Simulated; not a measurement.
Polarisability of the hassium ion Hs3+, [Rn] 5f14 6d4 7s1, at imaginary frequency. All-electron calculation, scalar-relativistic Kohn-Sham, LB94 model potential, spin-unpolarised, spherical densities, finite nucleus; Fermi nuclear charge, rms radius 5.97 fm (estimated from 0.836 A^(1/3) + 0.57 fm). Program: a radial shooting solver on a logarithmic mesh with Libxc functionals. Response by self-consistent Sternheimer equations with the Hartree and adiabatic LDA kernel, the relativistic mass of each level held fixed and spin-orbit coupling left out.

| w (hartree) | alpha1(iw) (bohr^3) |
|---|---|
| 0.00266 | 12.03 |
| 0.0143 | 12.02 |
| 0.0360 | 11.99 |
| 0.0697 | 11.88 |
| 0.118 | 11.62 |
| 0.186 | 11.10 |
| 0.280 | 10.17 |
| 0.413 | 8.812 |
| 0.605 | 7.134 |
| 0.892 | 5.374 |
| 1.35 | 3.735 |
| 2.12 | 2.338 |
| 3.59 | 1.258 |
| 6.94 | 0.5213 |
| 17.5 | 0.1231 |

Static values: alpha1 = 12.03 bohr^3 (1.782 angstrom^3; uncoupled 20.42). C6 = 90.69, triple-dipole C9 = 731.5 atomic units. One-pole (London) frequency 4 C6 / (3 alpha1^2) = 0.836 hartree, against 1.478 for minus the highest occupied eigenvalue.

Timing: the run behind this needed 2.2 s (wall time) on one thread (processor not recorded).
